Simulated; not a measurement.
A made-up structure of CH$_{5}$B$_{2}$N, closed shell:

```xyz
9
angstrom
B -1.2417 1.0214 0.4945
C 0.7354 -0.0368 -0.3292
B 0.1250 1.1199 0.5119
N 0.2346 -1.3454 -0.2921
H -2.4002 0.8451 0.3940
H 0.7935 2.0032 0.8207
H 1.5496 0.1543 -0.9805
H 0.5883 -2.0750 -0.8857
H -0.4532 -1.6600 0.3713
```

It is relaxed with PBE-D4/def2-SVP and then PBE0-D4/def2-TZVP. Atoms count as bonded within 1.22 times the sum of their covalent radii (H–H: 0.88 Å). The end point is not checked to be a true minimum.

Task: Does its bonding change? (A judgement: the text doesn't fix the answer.)

Result: Computed: Yes. Formed: B1–C2, B1–N4; broken: none.

Where it ends: The first stage lowers the energy by 2.08 eV in 33 steps. It ends as CH₅B₂N ([BH]1[BH]2[NH2][CH]12):
```json
{"atom": "B1", "x (Å)": "-0.9181", "y (Å)": "0.3056", "z (Å)": "0.1954"}
{"atom": "C2", "x (Å)": "0.7465", "y (Å)": "0.1244", "z (Å)": "-0.2452"}
{"atom": "B3", "x (Å)": "0.3332", "y (Å)": "1.1460", "z (Å)": "0.7362"}
{"atom": "N4", "x (Å)": "-0.1481", "y (Å)": "-1.0347", "z (Å)": "-0.0111"}
{"atom": "H5", "x (Å)": "-1.9275", "y (Å)": "0.4411", "z (Å)": "-0.4281"}
{"atom": "H6", "x (Å)": "0.7722", "y (Å)": "2.2058", "z (Å)": "1.0361"}
{"atom": "H7", "x (Å)": "1.3573", "y (Å)": "0.0540", "z (Å)": "-1.1412"}
{"atom": "H8", "x (Å)": "-0.3852", "y (Å)": "-1.6052", "z (Å)": "-0.8175"}
{"atom": "H9", "x (Å)": "0.1009", "y (Å)": "-1.6102", "z (Å)": "0.7801"}
```

Labels in which every atom is bracketed show which atoms are joined, not bond orders.

For scale, one of the runs: PBE0-D4/def2-TZVP relaxation, 154 basis functions, launched by `dft run in.yaml --threads 2 --pin off --events-out ev --progress --plain --max-ram 4352MiB`. Hardware: 2 CPU threads of an AMD EPYC 7R13, shared host. Wall time about 17 s.
